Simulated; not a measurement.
Reactions of C₂H₃Cl₂In, SMILES `C=[CH][In]([Cl])[Cl]`.

Program: an electronic-structure code. Geometries: PBE0-D4/def2-TZVP. ΔE: electronic, gas phase. CBS: MP2 limit from def2 TZ/QZ plus the TZ coupled-cluster correction, frozen cores. This one scheme is used for every species, atoms too. DFT in def2-TZVPP. B3LYP here is the variant with VWN-RPA as its local correlation; programs differ in this. Open shells (•) are unrestricted, without spin–orbit coupling. Spin–orbit coupling would lower the free atoms: a little for C, Cl; strongly for In. Elements past krypton have def2 core potentials. For In outer-core shells are correlated without core-valence functions, so the limit isn't a true one: a few kJ/mol of doubt a bond, and 10 to 20 or more in all where bonds break to atoms. Scalar relativity is left out up to krypton. One conformer a species, not always the lowest.

```csv
reaction,MP2/CBS(def2) (kcal/mol),CCSD/CBS(def2) (kcal/mol),B3LYP-D4 (kcal/mol),ωB97M-V (kcal/mol)
`C=[CH][In]([Cl])[Cl]` + H₂ → `C=[CH][InH][Cl]` + HCl,25.6,22.8,23.2,22.5
`C=[CH][In]([Cl])[Cl]` → 2 C• + 2 Cl• + 3 H• + In•,686.0,657.5,660.6,671.0
`C=[CH][In]([Cl])[Cl]` + `[SiH3]N[SiH3]` → `[SiH3][N]([SiH3])[In]([Cl])[Cl]` + `C=C`,-8.2,-7.5,-5.5,-5.4
`C=[CH][In]([Cl])[Cl]` + H–F → `C=[CH][In]([F])[Cl]` + HCl,15.7,14.4,12.9,13.3
`C=[CH][In]([Cl])[Cl]` + `[F][ZnH]` → `[F][In]([Cl])[Cl]` + `C=[CH][ZnH]`,15.5,15.1,13.5,13.2
`C=[CH][In]([Cl])[Cl]` + `N[Si](F)(Cl)Cl` → `[NH2][In]([Cl])[Cl]` + `C=C[Si](F)(Cl)Cl`,11.2,11.1,11.0,11.6
`C=[CH][In]([Cl])[Cl]` + `N=C=O` → `O=C=[N][In]([Cl])[Cl]` + `C=C`,-12.7,-13.6,-11.7,-11.9
`C=[CH][In]([Cl])[Cl]` + `CBO` → `C=COBC` + `[Cl][InH][Cl]`,19.1,16.7,13.6,14.2
`C=[CH][In]([Cl])[Cl]` + `CC(C)N` → `CC(C)[NH][In]([Cl])[Cl]` + `C=C`,-5.0,-4.2,-3.9,-3.0
`C=[CH][In]([Cl])[Cl]` + H₂O → `[OH][In]([Cl])[Cl]` + `C=C`,-4.1,-5.2,-5.8,-5.3
```

(1) Give the CCSD(T)/CBS values in the same order. (Estimate.)

Largest T1 diagnostic: 0.018, for `N=C=O`.

Answers

(1) The calculation gave: 23.6, 670.6, -8.1, 14.3, 14.8, 10.7, -13.1, 17.0, -4.9, -5.0 kcal/mol.

Wall times of runs on species here (2 to 15 atoms): PBE0-D4/def2-TZVPP single point (24 runs), 0.05 to 11 s each on 2 to 4 threads, plus one NVIDIA H100 GPU for 2 of the runs; PBE0-D4/def2-TZVP vibrational analysis (21 runs), 0.15 s to 3.3 min each on 2 to 4 threads, plus one NVIDIA H100 GPU for 2 of the runs. They ran on various AMD EPYC, Arm Neoverse and Intel Xeon processors (where recorded). Some hosts and some GPUs were shared, so the times are rough. The program was a development build.
